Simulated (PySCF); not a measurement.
IAO charges from PBE0/pcSseg-1 densities (PySCF) at GFN2-xTB geometries, gas phase, one conformer each. Species are given as SMILES. The IAO scheme projects the occupied orbitals on a minimal set of polarised atomic orbitals and counts the electrons in each atom's part of it.

**Question.** For each of these, name the hydrogen and the heavy atom of highest charge and the atom of lowest charge, and give the mean charge of the hydrogens: `[CH2:1]=[N:2][SiH2:3][n:4]1[cH:5][cH:6][cH:7][cH:8]1`; `[F:1][CH2:2][C:3]#[C:4][SiH:5]1[O:6][CH2:7][CH2:8][O:9]1`; `[CH3:1][C:2](=[S:3])[C:4]1=[CH:5][SiH2:6][C@H:7]2[CH2:8][C@@H:9]1[CH2:10]2`; `[CH2:1]=[CH:2]/[CH:3]=[C:4](/[F:5])[C@H:6]([CH3:7])[O:8][SiH2-:9]`.

**Answer.** 
```csv
SMILES,H of highest charge,its q (e),heavy atom of highest charge,its q (e),atom of lowest charge,its q (e),mean q of all H (e)
C=N[SiH2]n1cccc1,H on C5 (aromatic hydrogen),+0.161,Si3 (SiH2 silicon),+1.014,N2 (C=N nitrogen),-0.524,+0.074
FCC#C[SiH]1OCCO1,H on C2 (methylene hydrogen),+0.172,Si5 (oxygen-bound silicon),+1.343,O9 or O6 (silyl ether oxygen),-0.646,+0.108
CC(=S)C1=C[SiH2][C@H]2C[C@@H]1C2,H on C1 (methyl hydrogen),+0.169,Si6 (SiH2 silicon),+0.747,C1 (methyl carbon),-0.434,+0.102
C=C/C=C(/F)[C@H](C)O[SiH2-],H on C2 or H on C7,+0.149,C4 (vinylic C–F carbon),+0.244,O8 (silyl ether oxygen),-0.642,+0.070
```

'Or' marks atoms within 0.002 e of each other.

Cost: 4 timed runs behind this (PBE0/pcSseg-1 NMR shielding; inputs of 16 to 22 atoms) needed 31 s to 2.4 min of wall time each, on one thread of Arm Neoverse N1 or Arm Neoverse V1 (where recorded). Some hosts were shared with other jobs, which can slow a run.
